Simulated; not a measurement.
The numbers below are computed, except where a source is named.
Ir+, configuration [Kr] 4d10 4f14 5s2 5p5 5d7 6s2 (not the ground configuration).

Level of theory: scalar-relativistic Kohn-Sham, PBE, spin-unpolarised, spherical densities, finite nucleus; Fermi nuclear charge, rms radius 5.4032 fm (a radial shooting solver on a logarithmic mesh with Libxc functionals).

Energy parts (eV):
part                       energy
total                  -484957.59
kinetic                 538920.54
electron-nucleus      -1202146.42
Hartree                 187668.20
exchange-correlation     -9399.91

Orbitals (lengths in bohr, moments of r in powers of bohr; <r^-3> diverges for s and p1/2; r(max) is where P^2 peaks):
orbital  occ.  eigenvalue (eV)  <r^-3>   r(max)       <r^4>
1s          2        -76115.71       -  0.01082   4.812e-07
2s          2        -13328.22       -  0.06230  0.00007125
2p          6        -11584.25   23040  0.05138  0.00005701
3s          2        -3128.522       -   0.1757    0.002592
3p          6        -2618.289    5218   0.1745    0.002822
3d         10        -2055.723   657.5   0.1421    0.002173
4s          2        -678.7881       -   0.3973     0.05918
4p          6        -511.3806    1238   0.4175     0.07895
4d         10        -305.4858   135.3   0.4262      0.1117
4f         14         -76.5731   25.07   0.3950      0.2579
5s          2        -111.4189       -   0.8886       1.637
5p          5         -67.6807   203.1   0.9983       3.054
5d          7         -18.5033   12.35    1.268       15.82
6s          2         -14.8722       -    2.257       89.47
6p          0          -7.9157   16.82    2.919       295.4

The highest occupied level is 6s at -14.872 eV. Summed over all electrons, <r^2> = 55.31 bohr^2, which gives a Langevin (diamagnetic) susceptibility term of -43.8 x 10^-6 cm^3/mol. The electron density at the nucleus is 1.948e+06 e/bohr^3 (large components only). The density falls to 0.001 e/bohr^3 at r = 4.18 bohr.

Run time: the run behind this took 0.18 s (wall time) on one thread (processor not recorded).
